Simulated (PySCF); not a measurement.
**The 14-electron isoelectronic series, spin-free X2C**

Calculated with PySCF 2.14 from differences of total energies of unrestricted determinants, without spin-orbit coupling. Each ion has its own even-tempered basis scaled to its charge (22s15p6d5f for the first); frozen: 1s2. Ionisation energies in eV, correlation energies of the ion in mhartree.

```tsv
ion	configuration	UHF	LDA	PBE	PBE0	r2SCAN	MP2 (outer shells)	CCSD (outer shells)	E_corr MP2	E_corr CCSD(T)	NIST (with spin-orbit, Breit and QED)
P⁺	[Ne] 3s2 3p2 (3P)	19.151	19.811	19.770	19.806	19.929	19.575	n/a	-376.6	n/a	19.769 (s)
Ti⁸⁺	[Ne] 3s2 3p2 (3P)	191.38	192.40	192.34	192.37	192.64	191.95	191.93	-423.4	-446.5	192.1 ± 0.4 (s)
Cu¹⁵⁺	[Ne] 3s2 3p2 (3P)	516.05	517.25	517.27	517.26	517.58	516.62	516.55	-447.5	-471.7	518.7 ± 1.2 (s)
Kr²²⁺	[Ne] 3s2 3p2 (3P)	992.41	993.70	993.85	993.81	994.16	992.99	992.89	-469.1	-494.6	999 ± 2.4 (s)
Ru³⁰⁺	[Ne] 3s2 3p2 (3P)	1725.0	1726.3	1726.7	1726.6	1727.0	1725.5	1725.4	-482.9	-506.8	1743 ± 4 (s)
Sb³⁷⁺	[Ne] 3s2 3p2 (3P)	2534.2	2535.4	2536.0	2535.9	2536.3	2534.7	2534.6	-496.9	-519.8	2567 ± 4 (t)
Ce⁴⁴⁺	[Ne] 3s2 3p2 (3P)	3504.3	3505.6	3506.3	3506.2	3506.7	3504.9	3504.8	-506.0	-526.0	3570 ± 4 (t)
Tb⁵¹⁺	[Ne] 3s2 3p2 (3P)	4640.4	4641.4	4642.4	4642.3	4642.8	4640.9	4640.9	-517.7	-535.2	4760 ± 4 (t)
Hf⁵⁸⁺	[Ne] 3s2 3p2 (3P)	5948.2	5949.0	5950.3	5950.1	5950.8	5948.8	5948.8	-528.9	-543.7	6149 ± 6 (t)
Au⁶⁵⁺	[Ne] 3s2 3p2 (3P)	7435.0	7435.7	7437.2	7437.0	7437.8	7435.7	7435.7	-537.7	-549.7	7760 ± 30 (t)
Rn⁷²⁺	[Ne] 3s2 3p2 (3P)	9109.4	9109.8	9111.6	9111.4	9112.4	9110.3	9110.3	-555.8	-566.4	9610 ± 70 (t)
Np⁷⁹⁺	[Ne] 3s2 3p2 (3P)	10981.4	10981.4	10983.6	10983.4	10984.6	10982.2	10982.2	-559.5	-567.0	11730 ± 140 (t)
Fm⁸⁶⁺	[Ne] 3s2 3p2 (3P)	13063.1	13062.7	13065.3	13065.1	13066.6	13064.1	13064.1	-579.2	-585.4	14180 ± 240 (t)
Bh⁹³⁺	[Ne] 3s2 3p2 (3P)	15368.7	15367.7	15370.8	15370.6	15372.4	15369.7	15369.7	-596.0	-600.5	17000 ± 400 (t)
```

Each ion has its own basis, so a series isn't perfectly smooth.

NIST values marked (s) are semi-empirical, (t) theoretical. Open shells are high-spin determinants of the terms that Hund's rules give.

Spin-orbit coupling of the open shells is absent from the calculated values and included in NIST's; it grows fast with Z.
